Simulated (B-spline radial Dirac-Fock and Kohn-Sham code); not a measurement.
What relativity does to the binding energies of Ac⁵³⁺

System: the Ac⁵³⁺ ion, configuration [Ar] 3d10 4s2 4p6.

Both columns are ΔSCF binding energies of the configuration average from an atomic code on a B-spline grid: non-relativistic Hartree-Fock with a point nucleus, and Dirac-Fock with a finite nucleus and the Coulomb interaction alone, averaged over the two j levels with weights 2j+1.

| shell | Hartree-Fock (eV) | Dirac-Fock (eV) | shift (eV) | shift (%) |
| --- | --- | --- | --- | --- |
| 1s | 97207.9 | 110330.8 | +13122.93 | +13.50 |
| 2s | 19224.1 | 22849.9 | +3625.88 | +18.86 |
| 2p | 18653.3 | 19915.2 | +1261.87 | +6.76 |
| 3s | 6830.8 | 7810.2 | +979.50 | +14.34 |
| 3p | 6563.8 | 6955.7 | +391.87 | +5.97 |
| 3d | 6077.7 | 6076.1 | -1.61 | -0.03 |
| 4s | 3339.2 | 3684.9 | +345.66 | +10.35 |
| 4p | 3206.5 | 3353.5 | +146.95 | +4.58 |

Relativity binds 1s, 2s, 2p, 3s, 3p, 4s, 4p more strongly, among those listed most of all 2s in relative terms, and 3d more weakly, because the contracted s and p shells screen the nucleus better.

Values without a named source are computed, but for edge energies of neutral atoms, which are taken from tables.
